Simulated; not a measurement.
Species: Lr+. Configuration: [Rn] 5f13 6d3 (not the ground configuration).

Method: scalar-relativistic Kohn-Sham, PBE, spin-polarised, spherical densities, point nucleus; open shells are filled with parallel spins first (spin-orbit coupling, left out, can overturn this in heavy ions); computed with a radial shooting solver on a logarithmic mesh with Libxc functionals.

Energy parts (Ry):
| part | energy |
|---|---|
| total | -75096.8004 |
| kinetic | 94101.3496 |
| electron-nucleus | -195390.4975 |
| Hartree | 27357.0371 |
| exchange-correlation | -1164.6897 |

Orbitals (lengths in bohr, moments of r in powers of bohr; <r^-3> diverges for s and p1/2):
orbital,occ.,eigenvalue (Ry),<r^-3>,<r^2>,<1/r>
1s down,1,-11345.45,-,0.0001855,154.8
1s up,1,-11345.44,-,0.0001855,154.8
2s up,1,-2220.526,-,0.002731,36.47
2s down,1,-2220.522,-,0.002731,36.47
2p up,3,-1752.098,78270,0.002641,27.99
2p down,3,-1752.095,78270,0.002641,27.99
3s up,1,-580.6083,-,0.01760,13.22
3s down,1,-580.5955,-,0.01760,13.22
3p up,3,-454.0097,19870,0.02000,10.90
3p down,3,-453.9959,19870,0.02000,10.90
3d up,5,-364.4744,1955,0.01686,9.951
3d down,5,-364.4621,1955,0.01686,9.951
4s up,1,-157.8888,-,0.07942,5.788
4s down,1,-157.8789,-,0.07942,5.788
4p up,3,-116.8291,5542,0.09657,4.888
4p down,3,-116.8209,5542,0.09657,4.888
4d up,5,-82.70089,507.6,0.1042,4.402
4d down,5,-82.69140,507.6,0.1042,4.402
4f up,7,-48.86774,117.9,0.09722,4.060
4f down,7,-48.85399,117.9,0.09720,4.060
5s up,1,-37.62962,-,0.3190,2.695
5s down,1,-37.58939,-,0.3188,2.696
5p up,3,-24.36218,1469,0.4174,2.261
5p down,3,-24.31410,1470,0.4172,2.262
5d up,5,-12.48703,114.3,0.5565,1.907
5d down,5,-12.43432,114.4,0.5560,1.908
6s up,1,-5.96340,-,1.510,1.150
6s down,1,-5.88906,-,1.499,1.154
6p up,3,-2.87251,224.2,2.501,0.8696
6p down,3,-2.76619,229.1,2.463,0.8771
5f up,7,-1.66510,15.25,1.136,1.369
5f down,6,-1.59757,15.40,1.116,1.376
6d up,3,-0.63180,6.321,7.814,0.4978
6d down,0,-0.48863,6.438,7.924,0.4985

The highest occupied level is 6d up at -8.596 eV. Spin moment in Bohr magnetons: 4.

Cost: the calculation behind this needed 0.54 s (wall time) on one thread (processor not recorded).
